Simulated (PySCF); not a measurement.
A table of computed properties in which two entries of one column were swapped by mistake.

```
no.          species (SMILES)  level of the electronic properties  smallest rotational constant  HOMO energy  dipole moment  HOMO–LUMO gap
  1       [SiH3]C/P=P/N1CCCC1                       PBE0/pcSseg-1                     2.599 GHz     -5.75 eV         2.86 D        4.10 eV
  2                   CCC(C)C                     B3LYP/def2-SVPD                     0.396 GHz     -8.62 eV         0.09 D        9.14 eV
  3              C=C[SiH2]CCC                 CAM-B3LYP/def2-SVPD                     0.957 GHz     -9.05 eV         0.51 D        9.95 eV
  4  C#CC(=O)/C(Cl)=C/[SiH2]C                 CAM-B3LYP/def2-SVPD                     0.558 GHz     -9.16 eV         2.14 D        7.40 eV
  5                     CCCCC                 CAM-B3LYP/def2-SVPD                     1.871 GHz    -10.21 eV         0.09 D       11.70 eV
  6             C1CC[SiH2]CC1                      PBE0/def2-SVPD                     1.827 GHz     -7.68 eV         0.72 D        8.33 eV
  7   F[C@H]1C=C(CC(F)(F)F)C1                      PBE0/def2-SVPD                     0.616 GHz     -7.97 eV         1.02 D        7.42 eV
```

Geometries and rotational constants: GFN2-xTB. All species are isolated and taken at one optimised geometry, non-relativistic unless stated. Electronic properties by PySCF.

Dipoles, sizes and rotational constants follow the conformer. The torsions of the flexible species, by atom-mapped SMILES:
- `[CH3:1][CH2:2][CH:3]([CH3:4])[CH3:5]`: C1–C2–C3–C4 67°
- `[CH2:1]=[CH:2][SiH2:3][CH2:4][CH2:5][CH3:6]`: C1–C2–Si3–C4 127°, C2–Si3–C4–C5 179°, Si3–C4–C5–C6 179°
- `[CH:1]#[C:2][C:3](=[O:4])/[C:5]([Cl:6])=[CH:7]/[SiH2:8][CH3:9]`: C2–C3–C5–Cl6 -3°, C5–C7–Si8–C9 -73°
- `[CH3:1][CH2:2][CH2:3][CH2:4][CH3:5]`: C1–C2–C3–C4 180°, C2–C3–C4–C5 180°
- `[F:1][C@H:2]1[CH:3]=[C:4]([CH2:5][C:6]([F:7])([F:8])[F:9])[CH2:10]1`: C3–C4–C5–C6 -103°, C4–C5–C6–F7 180°

The conformers of `[SiH3]C/P=P/N1CCCC1` aren't listed.

Task: Which two entries changed places?

Result: The smallest rotational constant of rows 1 and 2. The true values are 0.396 GHz for `[SiH3]C/P=P/N1CCCC1` (22 atoms, 94 electrons) and 2.599 GHz for `CCC(C)C` (17 atoms, 42 electrons), the smallest and the largest in that column.

Task: Restore the column in rising order.

Result: row 1: 0.396 GHz, row 4: 0.558 GHz, row 7: 0.616 GHz, row 3: 0.957 GHz, row 6: 1.827 GHz, row 5: 1.871 GHz, row 2: 2.599 GHz.

Task: Give the restored column in cm⁻¹.

Result: row 1: 0.0132 cm⁻¹, row 2: 0.0867 cm⁻¹, row 3: 0.0319 cm⁻¹, row 4: 0.0186 cm⁻¹, row 5: 0.0624 cm⁻¹, row 6: 0.0610 cm⁻¹, row 7: 0.0206 cm⁻¹.

Wall times: TDDFT B3LYP/def2-SVPD (17 atoms), 40 s; TDDFT PBE0/def2-SVPD (2 runs, 16 to 18 atoms), 39 to 53 s each; TDDFT CAM-B3LYP/def2-SVPD (3 runs, 16 to 18 atoms), 27 s to 2.5 min each; PBE0/pcSseg-1 NMR shielding (22 atoms), 66 s. They ran on one thread of various Arm Neoverse and Intel Xeon processors (where recorded). Each time covers all that its run computed. Some hosts were shared with other jobs, which can slow a run.
